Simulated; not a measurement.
A set of 12 reactions (ligand exchange), with CCSD(T)/CBS values in kJ/mol:

| reaction | ΔE |
| --- | --- |
| `[SiH3][SiH2][BH][GeH3]` + HCl → `[SiH3][SiH2]BCl` + GeH₄ | -93.5 |
| `[CH3][SnH]([OH])[SH]` + H–F → `[CH3][SnH]([OH])[F]` + H₂S | 4.2 |
| `[F][GaH][Cl]` + H₂S → `[F][GaH][SH]` + HCl | 22.7 |
| `C=C=C([SiH3])CCl` + `FC1NCO1` → `FC1OCN1[SiH3]` + `C=C=CCCl` | -39.0 |
| `C#[C][AlH][F]` + `O[SiH3]` → `[F][AlH][O][SiH3]` + `C#C` | -102.6 |
| `F[SiH2]C[SiH2]F` + HCl → `F[SiH2]C[SiH2]Cl` + H–F | 34.4 |
| `O=[CH][SnH3]` + `OBO` → `OB[O][SnH3]` + `C=O` | -61.3 |
| `F[B]([AlH2])[SiH3]` + HBr → `FB([SiH3])Br` + `[AlH3]` | -133.2 |
| `C[Si@H](O)O[Si@@H](O)F` + `N[SiH](O)F` → `C[Si@H](O)N[Si@@H](O)F` + `O[SiH](O)F` | 56.4 |
| `[SiH3][Se][GeH3]` + `NB[SeH]` → `NB[Se][SiH3]` + `[GeH3][SeH]` | 8.4 |
| `C[NH][Al]([CH3])[Cl]` + HBr → `[CH3][Al]([Cl])[Br]` + CH₃NH₂ | -71.1 |
| `CO[Si@H](O)C[Si@@H](Cl)OC` + HCl → `CO[SiH](Cl)Cl` + `CO[SiH](C)O` | -85.0 |

Computed with an electronic-structure code on PBE0-D4/def2-TZVP structures; ΔE is electronic, products minus reactants. CCSD(T)/CBS adds triple-zeta CCSD(T) − MP2 to the extrapolated MP2 energy (def2 sets, frozen cores). This one scheme is used for every species. DFT in def2-TZVPP. def2 core potentials past Kr. For Br, Ga, Ge, Se, Sn outer-core shells are correlated without core-valence functions, which leaves a few kJ/mol of doubt a bond. Scalar relativity is left out up to krypton. One conformer a species, not always the lowest.

Give the mean, mean absolute and largest difference (level minus CCSD(T)/CBS, kJ/mol) for: PBE-D4, PBE0-D4, ωB97M-V, B2PLYP, PBE0, HF/def2-TZVPP, SCS-MP2/def2-TZVPP, CCSD/def2-TZVPP, CCSD(T)/def2-TZVPP, HF/def2-QZVPP, MP2/def2-QZVPP, SCS-MP2/def2-QZVPP, HF/CBS(def2), MP2/CBS(def2). (Estimate.)

The program gave:
| level | mean | mean absolute | largest |
| --- | --- | --- | --- |
| PBE-D4 | 2.8 | 5.8 | 19.5 |
| PBE0-D4 | 1.8 | 4.2 | 14.1 |
| ωB97M-V | -0.3 | 2.7 | -7.5 |
| B2PLYP | -1.2 | 4.5 | -10.2 |
| PBE0 | 1.0 | 4.6 | 16.0 |
| HF/def2-TZVPP | -4.5 | 11.3 | -18.0 |
| SCS-MP2/def2-TZVPP | -1.2 | 3.2 | -8.5 |
| CCSD/def2-TZVPP | 0.8 | 2.4 | 6.2 |
| CCSD(T)/def2-TZVPP | 1.2 | 2.0 | 5.0 |
| HF/def2-QZVPP | -4.9 | 12.3 | -19.9 |
| MP2/def2-QZVPP | -1.7 | 3.2 | -12.5 |
| SCS-MP2/def2-QZVPP | -2.0 | 3.5 | -8.4 |
| HF/CBS(def2) | -4.9 | 12.4 | -20.3 |
| MP2/CBS(def2) | -2.1 | 3.9 | -13.1 |

The largest T1 diagnostic in the set is 0.016, for `O=[CH][SnH3]` (customary mark 0.02).

CCSD(T)/CBS is a level of theory with its own doubt, and the functionals carry their triple-zeta basis error, so these figures describe this set and don't rank the functionals.

Wall-clock times of runs on species here (2 to 20 atoms): PBE-D4/def2-TZVPP single point (42 runs), 0.2 to 15 s each on 2 to 4 threads, plus one NVIDIA H100 GPU for 5 of the runs; CCSD(T)/def2-QZVPP single point (13 runs), 0.75 to 33 s each on 2 threads, plus one NVIDIA H100 GPU for 5 of the runs; MP2/def2-QZVPP single point (29 runs), 3.9 to 48 s each on 2 to 4 threads, plus one NVIDIA H100 GPU for 5 of the runs; PBE0-D4/def2-TZVP vibrational analysis (31 runs), 1.2 s to 3.4 min each on 2 to 4 threads. They ran on various AMD EPYC, Arm Neoverse and Intel Xeon processors (where recorded). Some hosts and some GPUs were shared with other jobs. The program was a development build.
